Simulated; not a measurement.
`FCN[SiH2][SiH3]` + `C[SiH]1CO1` → `[SiH3]C[SiH]1CO1` + `FCN[SiH3]`  (formal exchange of groups at the Si–Si bond)

Gas-phase electronic energies from the program, PBE0-D4/def2-TZVP geometries. CBS: MP2 limit from def2 TZ/QZ plus the TZ coupled-cluster correction, frozen cores. Functionals use def2-TZVPP. Each species was taken in one conformer, which may not be the lowest.

| level | ΔE (eV) |
| --- | --- |
| PBE-D4 | 0.10 |
| ωB97M-V | -0.09 |
| PBE | 0.10 |
| HF/def2-TZVPP | -0.12 |
| CCSD/def2-TZVPP | -0.07 |
| HF/def2-QZVPP | -0.13 |
| MP2/def2-QZVPP | -0.14 |
| MP2/CBS(def2) | -0.13 |

What does CCSD(T)/CBS give? (Best estimate.)

The calculation gave: -0.06 eV. The listed levels differ from it by 0.16, -0.03, 0.16, -0.06, -0.01, -0.07, -0.08, -0.07 eV.

Largest T1 diagnostic among the species: 0.013.

From PBE to PBE0 (25 % exact exchange), in def2-TZVPP and without D4, ΔE moves by −0.05 eV.

CCSD(T)/CBS has its own doubt, a few kJ/mol and more with outer-core shells, so smaller differences from it don't rank the levels.

Wall times of runs on species here (10 to 13 atoms): PBE-D4/def2-TZVPP single point (4 runs), 2.8 to 3.7 s each; CCSD(T)/def2-TZVPP single point (4 runs), 1.7 to 5.8 min each. They ran on 2 to 4 threads of Arm Neoverse V1 or Arm Neoverse V2. The hosts were shared, so the times are rough. The program was a development build.
